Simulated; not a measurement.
A nudged elastic band was laid between two geometries of ClH6NSSi2 (11 atoms, charge 0, multiplicity 1).

Method: RKS PBE0-D4/6-31G* in the program.

- movable images: 7
- climbing image: yes
- spring: 5.0 eV/Å²
- optimiser: quadratic models (default)
- start path: IDPP
- force threshold: 0.05 eV/Å
- iteration limit: 33
- end points: relaxed

First end point:

```xyz
11
Properties=species:S:1:pos:R:3
N -1.210 1.409 -0.067
Si -0.281 0.041 -0.506
Si 1.330 -0.391 1.123
S -1.750 -1.498 -0.747
Cl 0.755 0.211 -2.323
H -2.023 1.662 -0.616
H -0.763 2.220 0.340
H 2.127 -1.580 0.717
H 0.670 -0.658 2.431
H 2.242 0.780 1.269
H -1.031 -2.251 -1.599
```

Last end point:

```xyz
11
Properties=species:S:1:pos:R:3
N -1.152 1.263 -0.347
Si -0.103 -0.088 -0.504
Si 1.454 -0.216 1.229
S -1.088 -1.999 -0.566
Cl 0.871 0.279 -2.304
H -1.432 1.785 -1.166
H -1.853 1.283 0.382
H 2.256 -1.466 1.126
H 0.744 -0.198 2.540
H 2.354 0.967 1.146
H -1.987 -1.666 -1.514
```

Question: Which bonds break or form, and what moves?

Answer: No bond is made or broken. The dihedral N1–Si2–S4–H11 goes from 155 to 50°.

Question: What energy profile does the band end with?

Answer: The forces met the threshold. The highest image is number 4 of 0 to 8, 13.1 kJ/mol above the first end and 4.5 kJ/mol above the last; the last end lies 8.6 kJ/mol above the first. A vibrational analysis at the climbing image gives one clearly imaginary mode, 181i cm⁻¹: a first-order saddle point.

```json
{"image": "0", "path coordinate (Å)": "0.00", "energy (kJ/mol)": "0.0", "dihedral N1–Si2–S4–H11 (°)": "155"}
{"image": "1", "path coordinate (Å)": "0.33", "energy (kJ/mol)": "1.1", "dihedral N1–Si2–S4–H11 (°)": "143"}
{"image": "2", "path coordinate (Å)": "0.67", "energy (kJ/mol)": "5.7", "dihedral N1–Si2–S4–H11 (°)": "127"}
{"image": "3", "path coordinate (Å)": "1.00", "energy (kJ/mol)": "11.5", "dihedral N1–Si2–S4–H11 (°)": "112"}
{"image": "4", "path coordinate (Å)": "1.34", "energy (kJ/mol)": "13.1", "dihedral N1–Si2–S4–H11 (°)": "98"}
{"image": "5", "path coordinate (Å)": "1.69", "energy (kJ/mol)": "12.2", "dihedral N1–Si2–S4–H11 (°)": "84"}
{"image": "6", "path coordinate (Å)": "2.05", "energy (kJ/mol)": "10.5", "dihedral N1–Si2–S4–H11 (°)": "71"}
{"image": "7", "path coordinate (Å)": "2.40", "energy (kJ/mol)": "9.1", "dihedral N1–Si2–S4–H11 (°)": "59"}
{"image": "8", "path coordinate (Å)": "2.76", "energy (kJ/mol)": "8.6", "dihedral N1–Si2–S4–H11 (°)": "50"}
```

Question: What is the geometry of the highest image?

Answer: 
```xyz
11
Properties=species:S:1:pos:R:3
N -1.051 1.421 -0.350
Si -0.209 -0.064 -0.505
Si 1.365 -0.220 1.211
S -1.422 -1.854 -0.494
Cl 0.734 -0.045 -2.359
H -1.818 1.650 -0.969
H -1.164 1.837 0.564
H 2.188 -1.442 1.016
H 0.665 -0.301 2.526
H 2.240 0.985 1.210
H -1.464 -2.024 -1.829
```

Question: What are the harmonic wavenumbers there?

Answer: 181i, 64, 105, 126, 131, 190, 225, 256, 374, 395, 496, 520, 536, 568, 754, 845, 876, 901, 932, 938, 1619, 2247, 2266, 2284, 2731, 3601, 3709 cm⁻¹.

The run took 4.1 min on 2 threads of Arm Neoverse V2, on a shared host, peak memory 0.26 GiB.
